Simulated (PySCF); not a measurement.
Ranking problems on computed properties.

Species are written as SMILES; each is one conformer at its optimised geometry, gas phase, non-relativistic unless stated. Electronic properties by PySCF.

Dipoles, sizes and rotational constants follow the conformer. The torsions of the flexible species, by atom-mapped SMILES:
- `[CH2:1]=[CH:2][SiH2:3]/[C:4]([F:5])=[CH:6]/[SiH2:7][O:8][SiH3:9]`: C1–C2–Si3–C4 121°, C2–Si3–C4–F5 -61°, C4–C6–Si7–O8 -175°, C6–Si7–O8–Si9 6°
- `[CH3:1][C:2](=[O:3])[O:4][Si@H:5]1[SiH2:6][C:7]([F:8])=[C:9]1[CH3:10]`: C1–C2–O4–Si5 178°, C2–O4–Si5–Si6 80°
- `[CH:1]#[C:2][SiH2:3]/[C:4](=[CH:5]/[S:6][CH3:7])[CH2:8][C:9]#[N:10]`: C2–Si3–C4–C5 -9°, C4–C5–S6–C7 -176°, Si3–C4–C8–C9 73°
- `[CH3:1][N:2]([SiH3:3])[SiH2:4]/[N:5]=[CH:6]/[CH2:7][C:8]#[N:9]`: C1–N2–Si4–N5 46°, N2–Si4–N5–C6 129°, N5–C6–C7–C8 -121°
- `[CH3:1][Si@@H:2]1[CH2:3][Si@@H:4]([C:5](=[O:6])[SiH3:7])[C@@H:8]1[F:9]`: C3–Si4–C5–O6 38°
- `[N:1]#[C:2]/[CH:3]=[C:4](\[C:5]#[N:6])[SiH2:7][F:8]`: C3–C4–Si7–F8 0°
- `[CH3:1][C@@:2]1([F:3])[CH:4]=[CH:5][CH:6]=[C:7]1[CH2:8][SiH3:9]`: C6–C7–C8–Si9 -109°
- `[CH3:1][P-:2][CH:3]([CH3:4])[CH3:5]`: C1–P2–C3–C4 -76°
- `[CH2:1]=[CH:2][C@@H:3]1[CH:4]=[C:5]([CH2:6][SiH3:7])[C@@H:8]1[F:9]`: C1–C2–C3–C4 -130°, C4–C5–C6–Si7 -102°

The conformers of `COC[Si@](N)(O)OC` aren't listed.

Question: Rank by dipole moment, highest first (PBE0/pcSseg-1 at GFN2-xTB geometries).
A. `C[Si@@H]1C[Si@@H](C(=O)[SiH3])[C@@H]1F`
B. `C(/C([SiH2]C#C)=C\SC)C#N`
C. `CN([SiH3])[SiH2]/N=C/CC#N`
D. `C(=C/[SiH2]O[SiH3])(/F)[SiH2]C=C`
E. `CC(=O)O[Si@H]1[SiH2]C(F)=C1C`

Answer: B (5.26 D), C (3.42 D), E (2.19 D), D (1.89 D), A (1.60 D).

Q: By how much do the two ends of that ranking differ?

A: By 3.66 D, between `C#C[SiH2]/C(=C/SC)CC#N` and `C[Si@@H]1C[Si@@H](C(=O)[SiH3])[C@@H]1F`.

Question: Rank by smallest rotational constant, lowest first (GFN2-xTB).
A. `C[C@@]1(F)C=CC=C1C[SiH3]`
B. `C[P-]C(C)C`
C. `CC(=O)O[Si@H]1[SiH2]C(F)=C1C`
D. `N#C/C=C(\C#N)[SiH2]F`
E. `[CH2]n1ccnc1C#N` [radical]
F. `CN([SiH3])[SiH2]/N=C/CC#N`
G. `C=C[C@@H]1C=C(C[SiH3])[C@@H]1F`

Answer: F (0.376 GHz), C (0.488 GHz), G (0.715 GHz), D (0.797 GHz), A (0.909 GHz), E (1.376 GHz), B (2.102 GHz).

Q: Give the two extremes of that set in cm⁻¹.

A: `CN([SiH3])[SiH2]/N=C/CC#N`: 0.0125 cm⁻¹; `C[P-]C(C)C`: 0.0701 cm⁻¹.

Question: Rank by HOMO–LUMO gap, highest first (PBE0/pcSseg-1 at GFN2-xTB geometries).
A. `C=C[SiH2]/C(F)=C/[SiH2]O[SiH3]`
B. `C1(=C([SiH2][Si@@H]1OC(=O)C)F)C`
C. `C[C@@]1(F)C=CC=C1C[SiH3]`
D. `C[Si@@H]1C[Si@@H](C(=O)[SiH3])[C@@H]1F`
E. `C#C[SiH2]/C(=C/SC)CC#N`
F. `CN([SiH3])[SiH2]/N=C/CC#N`
G. `COC[Si@](N)(O)OC`

Answer: G (8.48 eV), B (7.29 eV), A (6.84 eV), E (5.94 eV), F (5.83 eV), C (5.02 eV), D (4.38 eV).

Question: Rank by HOMO energy, lowest first (PBE0/pcSseg-1 at GFN2-xTB geometries).
A. `C#C[SiH2]/C(=C/SC)CC#N`
B. `CN([SiH3])[SiH2]/N=C/CC#N`
C. `C[Si@@H]1C[Si@@H](C(=O)[SiH3])[C@@H]1F`
D. `C=C[SiH2]/C(F)=C/[SiH2]O[SiH3]`
E. `C[C@@]1(F)C=CC=C1C[SiH3]`
F. `COC[Si@](N)(O)OC`
G. `CC(=O)O[Si@H]1[SiH2]C(F)=C1C`

Answer: D (-7.72 eV), G (-7.57 eV), F (-7.33 eV), B (-7.08 eV), A (-6.65 eV), C (-6.36 eV), E (-6.21 eV).

Cost: 11 timed runs behind this (inputs of 11 to 20 atoms) took 33 s to 1.9 min of wall time each (median 63 s), on one thread of various Arm Neoverse processors (where recorded). Some hosts were shared, so the times are rough.
